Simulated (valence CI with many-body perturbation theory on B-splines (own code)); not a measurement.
## Which ion has this spectrum?

A relativistic CI+MBPT calculation for an atom or ion with 105 electrons gives these levels (cm⁻¹):

```csv
J,Parity,E,g
3/2,even,0.0,0.59
1/2,even,4930,2.74
5/2,even,7003,1.05
3/2,even,8589,1.55
7/2,even,11121,1.15
3/2,even,12747,1.63
1/2,even,13072,2.53
9/2,even,13151,1.18
5/2,even,14591,1.61
5/2,even,17076,1.54
7/2,even,17371,1.46
9/2,even,18345,1.31
7/2,even,19199,1.09
3/2,even,20595,1.13
```

The energies are calculated, with errors of perhaps 400 cm⁻¹, more in some levels.

Q: Which is it?
A. Hs3+
B. Db
C. Bh2+
D. Sg+

A: D. Sg+, ground level 6d³7s² ⁴F_3/2.

The calculation behind this took 15 min on one thread of Intel Xeon at 2.3 GHz. The host was shared with other jobs.
